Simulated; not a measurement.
Compounds of Ge with 4 ligands, in which CH3 is traded for F. Quantity: electronic atomisation energy to ground-state atoms, in kcal/mol. Geometries: B3LYP-D3(BJ)/def2-TZVP minima from the program. Correlated levels leave the core frozen unless marked. Open shells are spin-unrestricted. Spin-orbit coupling is left out. The frozen core is the preceding noble-gas configuration, with the filled d and f shells of earlier blocks. Non-relativistic. CBS(X,Y): correlation extrapolated as X^-3; Hartree-Fock from the larger set. The first level has limits of its own: it lacks core correlation, which all-electron functionals hold.

```json
[
 {"n(F)": "0", "species (SMILES)": "[CH3][Ge]([CH3])([CH3])[CH3]", "CCSD(T)/CBS(cc-pVTZ,cc-pVQZ)": "1500.8", "PBE/def2-TZVPD": "1506.8", "wB97X-V/def2-TZVPD": "1504.0"},
 {"n(F)": "1", "species (SMILES)": "[CH3][Ge]([CH3])([CH3])[F]", "CCSD(T)/CBS(cc-pVTZ,cc-pVQZ)": "?", "PBE/def2-TZVPD": "?", "wB97X-V/def2-TZVPD": "?"},
 {"n(F)": "2", "species (SMILES)": "[CH3][Ge]([CH3])([F])[F]", "CCSD(T)/CBS(cc-pVTZ,cc-pVQZ)": "995.7", "PBE/def2-TZVPD": "998.2", "wB97X-V/def2-TZVPD": "992.8"},
 {"n(F)": "3", "species (SMILES)": "[CH3][Ge]([F])([F])[F]", "CCSD(T)/CBS(cc-pVTZ,cc-pVQZ)": "738.2", "PBE/def2-TZVPD": "737.6", "wB97X-V/def2-TZVPD": "731.1"},
 {"n(F)": "4", "species (SMILES)": "[F][Ge]([F])([F])[F]", "CCSD(T)/CBS(cc-pVTZ,cc-pVQZ)": "472.4", "PBE/def2-TZVPD": "467.0", "wB97X-V/def2-TZVPD": "460.0"}
]
```

Question: Fit a straight line through the known rows at each level by least squares, predict the withheld row (n(F) = 1), and compare with the run.

Answer: 
- The known rows have mean n(F) = 2.25 and Σ(n(F) - mean)² = 8.75.
- CCSD(T)/CBS(cc-pVTZ,cc-pVQZ): mean 926.775, Σ(n(F) - mean)(y - mean) = -2245.375, slope -256.614 kcal/mol a step; the line gives 926.775 + (-256.614)×(1 - 2.25) = 1247.5; the run gives 1248.8, +1.3 from the line, whose largest residual on the known rows is 5.3.
- PBE/def2-TZVPD: mean 927.400, Σ(n(F) - mean)(y - mean) = -2269.400, slope -259.360 kcal/mol a step; the line gives 927.400 + (-259.360)×(1 - 2.25) = 1251.6; the run gives 1253.4, +1.8 from the line, whose largest residual on the known rows is 6.5.
- wB97X-V/def2-TZVPD: mean 921.975, Σ(n(F) - mean)(y - mean) = -2278.875, slope -260.443 kcal/mol a step; the line gives 921.975 + (-260.443)×(1 - 2.25) = 1247.5; the run gives 1249.3, +1.8 from the line, whose largest residual on the known rows is 6.2.
- PBE minus the first level along the series: +6.0, +4.6, +2.5, -0.6, -5.4 kcal/mol.
